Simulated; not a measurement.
The input (input.yaml):

```yaml
crystal:
  periodic: [false, false, false]
  atoms:
    - { symbol: W, position_ang: [0.0, 0.0, 0.0] }
    - { symbol: H, position_ang: [0.0, 0.0, 1.72] }
    - { symbol: Cl, position_ang: [2.39, 0.0, 0.0] }
    - { symbol: F, position_ang: [0.0, 1.85, 0.0] }
    - { symbol: F, position_ang: [-1.85, 0.0, 0.0] }
    - { symbol: H, position_ang: [0.0, -1.72, 0.0] }
    - { symbol: Cl, position_ang: [0.0, 0.0, -2.39] }
basis:
  gaussian: { orbitals: def2-SVP }
hamiltonian:
  xc: b3lyp
relax:
  f_tol: 0.02
  max_steps: 40
```

Command:

```bash
$ dft run input.yaml --threads 2 --pin off --max-ram 3072MiB --backend cpu --events-out ev --progress --plain --runs-dir out
```

Hardware: 2 threads of AMD EPYC 7B13 (Zen 3) (shared host).

Task: Roughly how long does this run take, and how much memory?

Result: 27 s, with a peak of 0.27 GiB, for 8 ionic steps.
